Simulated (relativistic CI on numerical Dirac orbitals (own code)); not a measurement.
**Radial parameters of Og81+**

Computed by Dirac-Coulomb-Breit CI, orbitals from a KLI potential per configuration, QED by a radiative potential, unscaled Slater integrals (own radial code, finite nucleus).

Slater integrals F^k, G^k are unscaled and averaged over j, outside the closed core [Ar] 3d10; ζ comes from projecting the Hamiltonian with its Breit term on Σ l·s of the shell.

- 4s2 4p6 4d: ζ(4d) = 682990 cm⁻¹; <r>(4d) = 0.2152, <r^2>(4d) = 0.05324 (bohr units).
- 4s2 4p6 4f: ζ(4f) = 157750 cm⁻¹; <r>(4f) = 0.1955, <r^2>(4f) = 0.04294 (bohr units).
- 4s2 4p5 4d2: ζ(4p) = 6.8784e+06, F^2(4d,4d) = 457420, F^4(4d,4d) = 311420, F^2(4p,4d) = 455370, G^1(4p,4d) = 549220, G^3(4p,4d) = 352020, ζ(4d) = 682350 cm⁻¹; <r>(4p) = 0.2115, <r^2>(4p) = 0.05133, <r>(4d) = 0.2152, <r^2>(4d) = 0.05323 (bohr units).

(1) Give the Racah parameters of the d shell in 4s2 4p5 4d2.

Averages of the first 10 configurations, taken without configuration mixing, which lowers the lowest level and can move excited configurations by several eV; other configurations of the list can lie among them:

```json
{"Configuration": "4s2 4p6 4d", "Parity": "even", "States": "10", "Average energy above the lowest level (eV)": "129.3"}
{"Configuration": "4s2 4p6 4f", "Parity": "odd", "States": "14", "Average energy above the lowest level (eV)": "638.3"}
{"Configuration": "4s2 4p5 4d2", "Parity": "odd", "States": "270", "Average energy above the lowest level (eV)": "1022.7"}
{"Configuration": "4s2 4p5 4d 4f", "Parity": "even", "States": "840", "Average energy above the lowest level (eV)": "1527.0"}
{"Configuration": "4s 4p6 4d2", "Parity": "even", "States": "90", "Average energy above the lowest level (eV)": "2130.1"}
{"Configuration": "4s 4p6 4d 4f", "Parity": "odd", "States": "280", "Average energy above the lowest level (eV)": "2634.4"}
{"Configuration": "4s2 4p6 5s", "Parity": "even", "States": "2", "Average energy above the lowest level (eV)": "1777.3"}
{"Configuration": "4s2 4p6 5p", "Parity": "odd", "States": "6", "Average energy above the lowest level (eV)": "2281.4"}
{"Configuration": "4s2 4p5 4d 5s", "Parity": "odd", "States": "120", "Average energy above the lowest level (eV)": "2667.9"}
{"Configuration": "4p6 4d3", "Parity": "even", "States": "120", "Average energy above the lowest level (eV)": "4141.0"}
```

Results:

(1) B = F²/49 − 5F⁴/441 = 5804 cm⁻¹ and C = 35F⁴/441 = 24716 cm⁻¹.

Timing: the calculation behind this needed 1.1 s (wall time) on one thread of Intel Xeon 6975P-C (Granite Rapids). The host was shared with other jobs.
